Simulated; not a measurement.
System: C$_{2}$H$_{6}$B, charge 0, doublet. C2H6B (SMILES [BH]CC, doublet).
B3LYP-D3(BJ)/def2-TZVP minimum from the program:
```xyz
9

B     -0.7565     1.0979     0.7724
H     -1.7011     1.4409     0.1291
C      0.2043    -0.0783     0.5316
C      0.3574    -0.5883    -0.9133
H     -0.2612    -0.8664     1.1540
H      1.1825     0.0792     0.9965
H      0.8326     0.1656    -1.5431
H     -0.6135    -0.8205    -1.3532
H      0.9733    -1.4892    -0.9548
```
Charge 0, spin multiplicity 2.

Total energies in cc-pVDZ, 17 correlated electrons, 3 frozen orbitals. Open shells are spin-unrestricted; no spin-orbit coupling. Correlated methods leave the cores frozen. No relativity.

```json
[
 {"method": "HF", "program": "unnamed code", "energy (Eh)": "-103.84339", "minus CCSDT(Q) (mEh)": "409.08"},
 {"method": "MP2", "program": "unnamed code", "energy (Eh)": "-104.19454", "minus CCSDT(Q) (mEh)": "57.94"},
 {"method": "CCSD", "program": "unnamed code", "energy (Eh)": "-104.24019", "minus CCSDT(Q) (mEh)": "12.28"},
 {"method": "CCSD(T)", "program": "unnamed code", "energy (Eh)": "-104.25099", "minus CCSDT(Q) (mEh)": "1.49"},
 {"method": "CCSDT(Q)", "program": "unnamed code", "energy (Eh)": "-104.25247", "minus CCSDT(Q) (mEh)": "0.00"}
]
```

Rough core times of the program's runs on a shared machine: CCSD(T) 30 s, CCSDT(Q) 50 min.
